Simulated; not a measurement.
Species: Og. Configuration: [Rn] 5f14 6d10 7s2 7p5.5 7d0.5 (fractional occupations, a model configuration). All-electron calculation, scalar-relativistic Kohn-Sham, revPBE, spin-polarised, spherical densities, point nucleus; open shells are filled with parallel spins first (spin-orbit coupling, left out, can overturn this in heavy ions). Program: a radial shooting solver on a logarithmic mesh with Libxc functionals.

Radial electron density D(r) = 4 pi r^2 rho(r):

| r (bohr) | D(r) (e/bohr) | spin D(r) |
|---|---|---|
| 0.001266 | 122.4 | -0.0000520 |
| 0.001829 | 153.9 | -0.0000439 |
| 0.002621 | 181.0 | 0.00000199 |
| 0.003787 | 196.2 | 0.000143 |
| 0.005428 | 190.9 | 0.000484 |
| 0.007842 | 168.7 | 0.00122 |
| 0.01124 | 156.2 | 0.00248 |
| 0.01624 | 186.7 | 0.00394 |
| 0.02328 | 241.8 | 0.00390 |
| 0.03363 | 241.7 | 0.000903 |
| 0.04821 | 199.1 | -0.0000530 |
| 0.06965 | 235.8 | 0.00619 |
| 0.09984 | 234.2 | 0.00278 |
| 0.1442 | 175.6 | 0.00394 |
| 0.2068 | 198.0 | 0.00969 |
| 0.2987 | 106.2 | 0.00523 |
| 0.4282 | 88.29 | 0.0186 |
| 0.6186 | 62.27 | 0.0119 |
| 0.8867 | 32.46 | 0.0509 |
| 1.281 | 17.06 | -0.00396 |
| 1.836 | 7.439 | 0.210 |
| 2.653 | 3.147 | 0.244 |
| 3.803 | 0.8324 | 0.0883 |
| 5.495 | 0.1018 | 0.0299 |
| 7.876 | 0.03107 | 0.0291 |
| 11.38 | 0.04323 | 0.0432 |
| 16.31 | 0.02089 | 0.0209 |
| 23.57 | 0.003580 | 0.00358 |
| 33.78 | 0.0001464 | 0.000146 |

D(r) has 6 maxima, at r = 0.00414, 0.0280, 0.0837, 0.195, 0.446, 11.6 bohr, and minima at 0.0108, 0.0502, 0.142, 0.368, 7.69 bohr, inside which lie 1.75, 10.31, 30.19, 62.97, 117.61 electrons.

The calculation behind this took 0.79 s on one thread of AMD EPYC 7R43. The host was shared, so the time is rough.
